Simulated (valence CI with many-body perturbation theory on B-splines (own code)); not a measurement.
**Es84+: electric-dipole lines**

Level of theory: relativistic CI+MBPT: five valence electrons over a frozen Dirac-Fock core [Ne], radial functions for each j: 11 s, 11 p, 10 d, 8 f, 5 g, 2 h, with the one-electron correlation potential Σ1, the two-electron term Σ2, the three-electron term Σ3, Breit, model QED; selected CI, second order for the rest, scaled by the run's own slope (own B-spline code, finite nucleus).

No measured spectrum was set against this ion. As an estimate, large intervals hold to a few tenths of a per cent, small ones and those within an open d or f shell to about a per cent. Among the levels kept, up to 3500 cm⁻¹ of a level comes from second order outside the variational space, and about a tenth of that is noise between levels of different J, which matters for small intervals.

Lines 1 to 50 of 596 in falling wavelength, among levels below 307.58 Ry, chosen from the strongest by gf and those to the six lowest levels. Wavelengths and rates use the calculated energies. Electric multipoles are in the length gauge, E1 and E2 with the static RPA response of the core. Weak lines are less certain than strong ones. Lines between different terms over intervals too small for the method are left out, as are lines whose strength nearly cancels. The highest levels of a list are the least certain.

Levels are named by their leading jj configuration (3d3/2^4 stands for four electrons in 3d with j = 3/2), which in mixed levels can hold well under half, so a name can repeat and another be missing. Letters in brackets count levels of one name in rising energy.

| λ vac (nm) | Upper | Lower | A (s⁻¹) | log gf | Branch % |
| --- | --- | --- | --- | --- | --- |
| 5.852 | (3s 3p1/2 3p3/2 3d3/2^2) J=9/2 | (3s^2 3p3/2 3d3/2^2) J=7/2 | 1.34e+10 | -1.16 | 0.2 |
| 5.291 | (3s 3p1/2^2 3d3/2 3d5/2) J=9/2 | (3s^2 3p1/2 3d3/2 3d5/2) J=7/2 [b] | 2.44e+10 | -0.99 | 1.6 |
| 5.176 | (3s 3p1/2^2 3p3/2 3d3/2) J=7/2 | (3s^2 3p1/2 3p3/2 3d3/2) J=5/2 [b] | 1.97e+10 | -1.20 | 10.5 |
| 4.975 | (3s 3p1/2 3p3/2^2 3d3/2) J=9/2 | (3s^2 3p3/2^2 3d3/2) J=7/2 | 2.91e+10 | -0.97 | 0.3 |
| 4.820 | (3s 3p1/2 3p3/2 3d3/2^2) J=7/2 [b] | (3s^2 3p3/2 3d3/2^2) J=7/2 | 3.01e+10 | -1.08 | 0.1 |
| 4.627 | (3s 3p1/2^2 3p3/2 3d5/2) J=9/2 | (3s^2 3p1/2 3p3/2 3d5/2) J=9/2 | 2.71e+10 | -1.06 | 29.8 |
| 4.581 | (3s 3p1/2^2 3p3/2^2) J=5/2 | (3s^2 3p1/2 3p3/2^2) J=5/2 | 2.30e+10 | -1.36 | 0.5 |
| 4.550 | (3s 3p1/2 3p3/2^2 3d5/2) J=11/2 | (3s^2 3p3/2^2 3d5/2) J=9/2 | 4.79e+10 | -0.75 | 0.8 |
| 4.531 | (3s 3p1/2^2 3p3/2 3d5/2) J=7/2 [a] | (3s^2 3p1/2 3p3/2 3d5/2) J=5/2 [b] | 2.70e+10 | -1.18 | 1.3 |
| 4.484 | (3s 3p1/2 3p3/2^2 3d5/2) J=9/2 [b] | (3s^2 3p3/2^2 3d5/2) J=7/2 | 4.77e+10 | -0.84 | 0.6 |
| 4.454 | (3s^2 3p1/2 3p3/2 3d3/2) J=3/2 [a] | (3s^2 3p1/2 3p3/2^2) J=1/2 | 2.82e+08 | -3.47 | 0.0 |
| 4.450 | (3s 3p1/2 3p3/2^2 3d5/2) J=7/2 [e] | (3s^2 3p3/2^2 3d5/2) J=5/2 [b] | 5.07e+10 | -0.92 | 0.3 |
| 4.436 | (3s 3p1/2^2 3d5/2^2) J=9/2 | (3s^2 3p1/2 3d5/2^2) J=9/2 | 4.09e+10 | -0.92 | 1.6 |
| 4.405 | (3s 3p1/2 3p3/2^3) J=5/2 | (3s^2 3p3/2^3) J=3/2 | 4.50e+10 | -1.10 | 0.3 |
| 4.360 | (3p1/2^2 3p3/2^2 3d3/2) J=7/2 | (3s 3p1/2 3p3/2^2 3d3/2) J=7/2 [c] | 3.83e+10 | -1.06 | 0.1 |
| 4.351 | (3s 3p1/2^2 3d5/2^2) J=9/2 | (3s^2 3p1/2 3d5/2^2) J=7/2 | 7.74e+10 | -0.66 | 3.0 |
| 4.348 | (3s 3p1/2^2 3p3/2 3d5/2) J=9/2 | (3s^2 3p1/2 3p3/2 3d5/2) J=7/2 [a] | 5.94e+10 | -0.77 | 65.3 |
| 4.336 | (3s 3p1/2^2 3p3/2^2) J=5/2 | (3s^2 3p1/2 3p3/2^2) J=3/2 | 4.09e+10 | -1.16 | 0.9 |
| 4.331 | (3s 3p1/2^2 3p3/2 3d5/2) J=5/2 | (3s^2 3p1/2 3p3/2 3d5/2) J=5/2 [a] | 3.88e+10 | -1.18 | 1.0 |
| 4.314 | (3s 3p1/2^2 3d5/2^2) J=5/2 | (3s^2 3p1/2 3d5/2^2) J=5/2 | 5.52e+10 | -1.03 | 1.9 |
| 4.314 | (3s 3p1/2^2 3p3/2 3d3/2) J=5/2 [a] | (3s^2 3p1/2 3p3/2 3d3/2) J=5/2 [a] | 3.77e+10 | -1.20 | 18.6 |
| 4.309 | (3s 3p1/2^2 3p3/2 3d3/2) J=7/2 | (3s^2 3p1/2 3p3/2 3d3/2) J=7/2 | 3.91e+10 | -1.06 | 20.8 |
| 4.284 | (3s 3p1/2^2 3p3/2^2) J=1/2 | (3s^2 3p1/2 3p3/2^2) J=1/2 | 5.32e+10 | -1.53 | 0.9 |
| 4.269 | (3s 3p1/2^2 3d3/2 3d5/2) J=7/2 [a] | (3s^2 3p1/2 3d3/2 3d5/2) J=7/2 [a] | 5.13e+10 | -0.95 | 3.7 |
| 4.269 | (3s 3p1/2 3p3/2^2 3d3/2) J=5/2 [c] | (3s^2 3p3/2^2 3d3/2) J=5/2 | 3.38e+10 | -1.26 | 0.1 |
| 4.268 | (3s 3p1/2^2 3d5/2^2) J=5/2 | (3s^2 3p1/2 3d5/2^2) J=3/2 | 6.65e+10 | -0.96 | 2.3 |
| 4.257 | (3s 3p1/2^2 3p3/2 3d5/2) J=5/2 | (3s^2 3p1/2 3p3/2 3d5/2) J=3/2 [a] | 5.53e+10 | -1.05 | 1.4 |
| 4.233 | (3p1/2^2 3p3/2^2 3d3/2) J=5/2 | (3s 3p1/2 3p3/2^2 3d3/2) J=5/2 [c] | 3.63e+10 | -1.23 | 0.1 |
| 4.223 | (3s 3p1/2^2 3d3/2 3d5/2) J=7/2 [a] | (3s^2 3p1/2 3d3/2 3d5/2) J=5/2 [a] | 4.84e+10 | -0.99 | 3.5 |
| 4.195 | (3s 3p1/2^2 3d5/2^2) J=1/2 | (3s^2 3p1/2 3d5/2^2) J=1/2 | 1.26e+11 | -1.18 | 3.7 |
| 4.179 | (3s 3p1/2 3p3/2^2 3d5/2) J=7/2 [d] | (3s^2 3p3/2^2 3d5/2) J=5/2 [a] | 3.67e+10 | -1.11 | 0.1 |
| 4.177 | (3s 3p1/2 3p3/2^2 3d3/2) J=7/2 [c] | (3s^2 3p3/2^2 3d3/2) J=7/2 | 5.57e+10 | -0.93 | 0.1 |
| 4.174 | (3s 3p1/2^2 3d3/2 3d5/2) J=9/2 | (3s^2 3p1/2 3d3/2 3d5/2) J=9/2 | 5.14e+10 | -0.87 | 3.3 |
| 4.169 | (3s 3p1/2^2 3p3/2 3d5/2) J=3/2 [b] | (3s^2 3p1/2 3p3/2 3d5/2) J=3/2 [b] | 6.14e+10 | -1.19 | 0.7 |
| 4.156 | (3s^2 3p1/2 3p3/2 3d3/2) J=1/2 [a] | (3s^2 3p1/2 3p3/2^2) J=1/2 | 3.83e+10 | -1.70 | 6.6 |
| 4.119 | (3s^2 3p1/2 3p3/2 3d3/2) J=3/2 [b] | (3s^2 3p1/2 3p3/2^2) J=1/2 | 6.74e+09 | -2.16 | 0.1 |
| 4.112 | (3s^2 3p1/2 3p3/2 3d3/2) J=3/2 [a] | (3s^2 3p1/2 3p3/2^2) J=5/2 | 3.92e+10 | -1.40 | 0.8 |
| 4.100 | (3s 3p1/2^2 3p3/2 3d5/2) J=3/2 [a] | (3s^2 3p1/2 3p3/2 3d5/2) J=5/2 [a] | 7.02e+10 | -1.15 | 2.0 |
| 4.080 | (3s 3p1/2 3p3/2^2 3d5/2) J=5/2 [e] | (3s^2 3p3/2^2 3d5/2) J=5/2 [a] | 3.99e+10 | -1.22 | 0.2 |
| 4.079 | (3s 3p1/2^2 3d3/2^2) J=3/2 | (3s^2 3p1/2 3d3/2^2) J=5/2 | 9.96e+10 | -1.00 | 58.5 |
| 4.058 | (3s 3p1/2^2 3d5/2^2) J=3/2 | (3s^2 3p1/2 3d5/2^2) J=5/2 | 1.01e+11 | -1.00 | 3.3 |
| 4.053 | (3s 3p1/2 3p3/2^2 3d5/2) J=5/2 [f] | (3s^2 3p3/2^2 3d5/2) J=5/2 [b] | 4.74e+10 | -1.15 | 0.1 |
| 4.037 | (3s 3p1/2 3p3/2^2 3d5/2) J=7/2 [b] | (3s^2 3p3/2^2 3d5/2) J=7/2 | 4.39e+10 | -1.07 | 0.4 |
| 4.004 | (3s 3p1/2 3p3/2^3) J=3/2 [b] | (3s^2 3p3/2^3) J=3/2 | 5.76e+10 | -1.26 | 0.2 |
| 4.002 | (3s 3p1/2^2 3d3/2 3d5/2) J=7/2 [b] | (3s^2 3p1/2 3d3/2 3d5/2) J=9/2 | 9.19e+10 | -0.75 | 5.9 |
| 3.995 | (3s 3p1/2 3p3/2 3d3/2^2) J=9/2 | (3s 3p1/2 3p3/2^2 3d3/2) J=7/2 [b] | 2.52e+10 | -1.22 | 0.3 |
| 3.993 | (3s 3p1/2^2 3d5/2^2) J=7/2 | (3s^2 3p1/2 3d5/2^2) J=9/2 | 9.87e+10 | -0.72 | 3.6 |
| 3.948 | (3s^2 3p1/2 3d3/2^2) J=5/2 | (3s^2 3p1/2 3p3/2 3d3/2) J=7/2 | 8.17e+10 | -0.94 | 2.0 |
| 3.946 | (3s^2 3p1/2 3p3/2 3d3/2) J=5/2 [a] | (3s^2 3p1/2 3p3/2^2) J=5/2 | 1.96e+10 | -1.56 | 61.1 |
| 3.942 | (3s^2 3p1/2 3d3/2 3d5/2) J=5/2 [b] | (3s^2 3p1/2 3p3/2 3d5/2) J=7/2 [b] | 6.59e+10 | -1.04 | 1.3 |

Problem. How does gf follow from A for the line at 3.995 nm?

Solution. gf = 1.4992 × (2J+1)_upper × A / σ², with σ = 2503436 cm⁻¹ and 2J+1 = 10: gf = 0.0603.

Time and hardware: the run behind this took 2.5 min on one thread of Arm Neoverse V1. The host was shared with other jobs.
